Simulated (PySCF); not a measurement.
Someone meant to run CCSD/STO-3G run with PySCF on C$_{3}$H$_{10}$N (SMILES C[NH+](C)C), charge +1, singlet, at a GFN2-xTB geometry.

Here is a job for PySCF.
```python
from pyscf import gto, scf, cc

mol = gto.M(
    atom='''
N    -0.00275399   -0.00149249    0.65964821
C    -0.01290963    2.65243025   -0.18688630
C     2.30434228   -1.31370506   -0.18618544
C    -2.28901751   -1.33741634   -0.20541608
H    -0.00466844    2.72375781   -2.24328935
H     1.65048162    3.63765261    0.51535488
H    -1.69220483    3.62039740    0.50136033
H     2.37084216   -1.34209124   -2.24257085
H     2.32290043   -3.25173015    0.50257472
H     3.97927295   -0.34823323    0.51605924
H    -2.33800059   -1.36639864   -2.26228501
H    -3.97964725   -0.38931777    0.48273827
H    -2.29333334   -3.27555950    0.48324830
H    -0.01085568   -0.00588304    2.60019893
''',
    basis='sto-3g',
    charge=1,
    spin=0,
    verbose=4,
)

mf = scf.RHF(mol)
mf.kernel()

mycc = cc.CCSD(mf)
mycc.kernel()
print('E(CCSD) = %.10f' % mycc.e_tot)
```

It wrote (shortened):

```
cycle = 9  E_corr(CCSD) = -1.15926187571274  dE = -0.0125629787  norm(t1,t2) = 0.0419733
cycle = 10  E_corr(CCSD) = -1.15583539348972  dE = 0.00342648222  norm(t1,t2) = 0.0430496
cycle = 11  E_corr(CCSD) = -1.12764752265057  dE = 0.0281878708  norm(t1,t2) = 0.0428327
cycle = 12  E_corr(CCSD) = -1.13683066287258  dE = -0.00918314022  norm(t1,t2) = 0.0578619
cycle = 13  E_corr(CCSD) = -1.13629086697185  dE = 0.000539795901  norm(t1,t2) = 0.0521451
cycle = 14  E_corr(CCSD) = -1.15111338614873  dE = -0.0148225192  norm(t1,t2) = 0.0480406
cycle = 15  E_corr(CCSD) = -1.153783315175  dE = -0.00266992903  norm(t1,t2) = 0.047103
cycle = 16  E_corr(CCSD) = -1.17112301074871  dE = -0.0173396956  norm(t1,t2) = 0.0480053
cycle = 17  E_corr(CCSD) = -1.12236720283418  dE = 0.0487558079  norm(t1,t2) = 0.0556856
cycle = 18  E_corr(CCSD) = -1.08063225876372  dE = 0.0417349441  norm(t1,t2) = 0.0547412
cycle = 19  E_corr(CCSD) = -1.12762289777554  dE = -0.046990639  norm(t1,t2) = 0.0902082
cycle = 20  E_corr(CCSD) = -1.16182061149884  dE = -0.0341977137  norm(t1,t2) = 0.0547095
cycle = 21  E_corr(CCSD) = -1.18340132154868  dE = -0.02158071  norm(t1,t2) = 0.0757173
cycle = 22  E_corr(CCSD) = -1.17411802378632  dE = 0.00928329776  norm(t1,t2) = 0.115286
cycle = 23  E_corr(CCSD) = -1.14225689748964  dE = 0.0318611263  norm(t1,t2) = 0.0990082
cycle = 24  E_corr(CCSD) = -1.15540501816785  dE = -0.0131481207  norm(t1,t2) = 0.0704873
cycle = 25  E_corr(CCSD) = -1.10342478132766  dE = 0.0519802368  norm(t1,t2) = 0.0816584
cycle = 26  E_corr(CCSD) = -1.08685596162422  dE = 0.0165688197  norm(t1,t2) = 0.0733227
cycle = 27  E_corr(CCSD) = -1.12293365503867  dE = -0.0360776934  norm(t1,t2) = 0.092222
cycle = 28  E_corr(CCSD) = -1.1510529044145  dE = -0.0281192494  norm(t1,t2) = 0.0665978
cycle = 29  E_corr(CCSD) = -1.18901388849641  dE = -0.0379609841  norm(t1,t2) = 0.0801064
cycle = 30  E_corr(CCSD) = -1.17338507090061  dE = 0.0156288176  norm(t1,t2) = 0.145768
cycle = 31  E_corr(CCSD) = -1.13272801197176  dE = 0.0406570589  norm(t1,t2) = 0.110323
cycle = 32  E_corr(CCSD) = -1.13980317629508  dE = -0.00707516432  norm(t1,t2) = 0.0646241
cycle = 33  E_corr(CCSD) = -1.10887210680658  dE = 0.0309310695  norm(t1,t2) = 0.0671702
cycle = 34  E_corr(CCSD) = -1.08299190573245  dE = 0.0258802011  norm(t1,t2) = 0.07234
cycle = 35  E_corr(CCSD) = -1.08185864091808  dE = 0.00113326481  norm(t1,t2) = 0.110165
cycle = 36  E_corr(CCSD) = -1.10772995978964  dE = -0.0258713189  norm(t1,t2) = 0.112703
cycle = 37  E_corr(CCSD) = -1.1638492038517  dE = -0.0561192441  norm(t1,t2) = 0.0729395
cycle = 38  E_corr(CCSD) = -1.190074561451  dE = -0.0262253576  norm(t1,t2) = 0.0844654
cycle = 39  E_corr(CCSD) = -1.06820300321975  dE = 0.121871558  norm(t1,t2) = 0.131126
cycle = 40  E_corr(CCSD) = -1.07516318883562  dE = -0.00696018562  norm(t1,t2) = 0.144071
cycle = 41  E_corr(CCSD) = -1.07938968313657  dE = -0.0042264943  norm(t1,t2) = 0.126318
cycle = 42  E_corr(CCSD) = -1.15183943042362  dE = -0.0724497473  norm(t1,t2) = 0.117242
cycle = 43  E_corr(CCSD) = -1.24714739868297  dE = -0.0953079683  norm(t1,t2) = 0.0718206
cycle = 44  E_corr(CCSD) = -1.23908636649973  dE = 0.00806103218  norm(t1,t2) = 0.338457
cycle = 45  E_corr(CCSD) = -1.16935196055366  dE = 0.0697344059  norm(t1,t2) = 0.300681
cycle = 46  E_corr(CCSD) = -1.13647142778048  dE = 0.0328805328  norm(t1,t2) = 0.0934442
cycle = 47  E_corr(CCSD) = -1.12958474696983  dE = 0.00688668081  norm(t1,t2) = 0.062253
cycle = 48  E_corr(CCSD) = -1.11580936026978  dE = 0.0137753867  norm(t1,t2) = 0.0615291
cycle = 49  E_corr(CCSD) = -1.09945959112669  dE = 0.0163497691  norm(t1,t2) = 0.0657216
cycle = 50  E_corr(CCSD) = -1.1131898831117  dE = -0.013730292  norm(t1,t2) = 0.081719
CCSD not converged
E(CCSD) = -169.8046467253162  E_corr = -1.113189883111701
E(CCSD) = -169.8046467253
```

Task: Diagnose this run.

Result: Coordinates in bohr were typed where the program reads ångström. The run doesn't converge: `CCSD not converged`. Mend: convert the coordinates to ångström or declare the unit.
```diff
     atom='''
-N    -0.00275399   -0.00149249    0.65964821
-C    -0.01290963    2.65243025   -0.18688630
-C     2.30434228   -1.31370506   -0.18618544
-C    -2.28901751   -1.33741634   -0.20541608
-H    -0.00466844    2.72375781   -2.24328935
-H     1.65048162    3.63765261    0.51535488
-H    -1.69220483    3.62039740    0.50136033
-H     2.37084216   -1.34209124   -2.24257085
-H     2.32290043   -3.25173015    0.50257472
-H     3.97927295   -0.34823323    0.51605924
-H    -2.33800059   -1.36639864   -2.26228501
-H    -3.97964725   -0.38931777    0.48273827
-H    -2.29333334   -3.27555950    0.48324830
-H    -0.01085568   -0.00588304    2.60019893
+N    -0.001457   -0.000790    0.349071
+C    -0.006831    1.403606   -0.098896
+C     1.219405   -0.695183   -0.098525
+C    -1.211296   -0.707730   -0.108702
+H    -0.002470    1.441351   -1.187098
+H     0.873397    1.924963    0.272714
+H    -0.895476    1.915832    0.265308
+H     1.254596   -0.710204   -1.186717
+H     1.229226   -1.720741    0.265951
+H     2.105741   -0.184277    0.273087
+H    -1.237217   -0.723067   -1.197150
+H    -2.105939   -0.206018    0.255454
+H    -1.213580   -1.733351    0.255724
+H    -0.005745   -0.003113    1.375966
 ''',
```
The mended run converges to -171.91396 Eh.
